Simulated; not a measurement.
The same hydrogenolysis along the group O, S, Te.

Gas-phase electronic energies from the program, PBE0-D4/def2-TZVP geometries. CCSD(T)/CBS adds triple-zeta CCSD(T) − MP2 to the extrapolated MP2 energy (def2 sets, frozen cores). This one scheme is used for every species. Functionals use def2-TZVPP. B3LYP here is the variant with VWN-RPA as its local correlation; programs differ in this. def2 core potentials past Kr. For Te outer-core shells are correlated without core-valence functions, which leaves a few kJ/mol of doubt a bond. One conformer a species, not always the lowest.

| reaction | CCSD(T)/CBS(def2) (kcal/mol) |
| --- | --- |
| `CCCO` + H₂ → ethanol + CH₄ | -16.2 |
| `CCCS` + H₂ → `CCS` + CH₄ | ? |
| `CCC[TeH]` + H₂ → `CC[TeH]` + CH₄ | -15.7 |

Question: Fill in the missing values. (Estimate.)

Answer: Computed: `CCCS` + H₂ → `CCS` + CH₄: -16.0 kcal/mol.

Largest T1 diagnostic: 0.010, for `CC[TeH]`.

Wall-clock times of runs on species here: PBE0-D4/def2-TZVP vibrational analysis (6 runs), 0.15 s to 2.4 min each. They ran on 2 to 4 threads of Intel Xeon Platinum 8259CL (where recorded). Some shared hosts; development build.
